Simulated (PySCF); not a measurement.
A species of formula C7H12O2Si has this rotational fingerprint, computed with PBE0/pcSseg-1 in PySCF (dipole) on a GFN2-xTB geometry, gas phase:

- Rotational constants: A = 2291, B = 643.3, C = 600.5 MHz
- Dipole components: |μa| = 1.22 D, |μb| = 1.28 D, |μc| = 0.00 D
- Inertial defect: -164.65 u·Å²
- κ: -0.95

Question: Which structure is it? (One computed conformer of each.)
A. `[CH3:1][Si:2]([CH3:3])([CH3:4])[O:5][c:6]1[cH:7][cH:8][o:9][cH:10]1` with Si2–O5–C6–C7 0°
B. `[CH3:1][C:2]#[C:3][SiH2:4][C:5](=[O:6])[O:7][CH:8]([CH3:9])[CH3:10]` with C3–Si4–C5–O6 -107°, Si4–C5–O7–C8 -177°, C5–O7–C8–C9 -155°
C. `[CH3:1][CH2:2][CH2:3][C@H:4]1[CH2:5][C:6](=[O:7])[SiH2:8][C:9]1=[O:10]` with C1–C2–C3–C4 -63°, C2–C3–C4–C5 -179°, C3–C4–C5–C6 75°, C4–C5–C6–O7 -151°, C5–C6–Si8–C9 -7°, C6–Si8–C9–O10 162°
D. `[CH2:1]=[C:2]([CH3:3])[CH2:4][C@H:5]1[O:6][CH2:7][C:8](=[O:9])[SiH2:10]1` with C1–C2–C4–C5 -117°, C2–C4–C5–O6 48°, C4–C5–O6–C7 75°, C5–O6–C7–C8 42°, O6–C7–C8–O9 168°, C7–C8–Si10–C5 -10°
E. `[CH:1]#[C:2][CH2:3][C@:4]([CH3:5])([SiH3:6])[CH2:7][C:8](=[O:9])[OH:10]` with C2–C3–C4–C5 -60°, C3–C4–C7–C8 71°, C4–C7–C8–O9 28°, C7–C8–O10–H -179°
F. `[O:1]=[CH:2][C@@H:3]1[SiH2:4][CH2:5][C@@H:6]1[O:7][CH:8]1[CH2:9][CH2:10]1` with O1–C2–C3–Si4 -97°, C5–C6–O7–C8 79°, C6–O7–C8–C9 150°, C2–C3–Si4–C5 -108°, C3–Si4–C5–C6 -10°, Si4–C5–C6–O7 132°, O7–C8–C9–C10 -110°

Answer: A. It is C[Si](C)(C)Oc1ccoc1, a near-prolate asymmetric top, point group Cs. The candidates at the same level (rigid rotor, commonest isotopes):

```tsv
SMILES	A (MHz)	B (MHz)	C (MHz)	μa (D)	μb (D)	μc (D)	Δ (u·Å²)	point group	rotor
CC#C[SiH2]C(=O)OC(C)C	1453	595.9	497.3	0.70	2.47	1.20	-179.78	C1	asymmetric top
O=C[C@@H]1[SiH2]C[C@@H]1OC1CC1	1915	683.7	547.5	2.06	4.06	0.21	-79.96	C1	asymmetric top
C#CC[C@](C)([SiH3])CC(=O)O	1267	1043	698.0	0.34	1.79	0.99	-159.23	C1	asymmetric top
CCC[C@H]1CC(=O)[SiH2]C1=O	1842	788.4	656.3	1.10	0.69	0.00	-145.25	C1	asymmetric top
C=C(C)C[C@H]1OCC(=O)[SiH2]1	2179	706.7	626.7	1.91	1.72	0.12	-140.66	C1	asymmetric top
C[Si](C)(C)Oc1ccoc1	2291	643.3	600.5	1.22	1.28	0.00	-164.65	Cs	near-prolate asymmetric top
```

`C=C(C)C[C@H]1OCC(=O)[SiH2]1` has B 10 % too high; `O=C[C@@H]1[SiH2]C[C@@H]1OC1CC1` has A 16 % too low; `C#CC[C@](C)([SiH3])CC(=O)O` has B 62 % too high; `CCC[C@H]1CC(=O)[SiH2]C1=O` has B 23 % too high; `CC#C[SiH2]C(=O)OC(C)C` has A 37 % too low. In the right answer the mirror of this Cs structure is the ab plane, so μc vanishes by symmetry. No structure here is proved a minimum.

Time and hardware: 6 timed runs behind this (PBE0/pcSseg-1 NMR shielding; inputs of 22 atoms) needed 55 s to 4.2 min of wall time each (median 1.7 min), on one thread of various Arm Neoverse and Intel Xeon processors (where recorded). Some hosts were shared, so the times are rough.
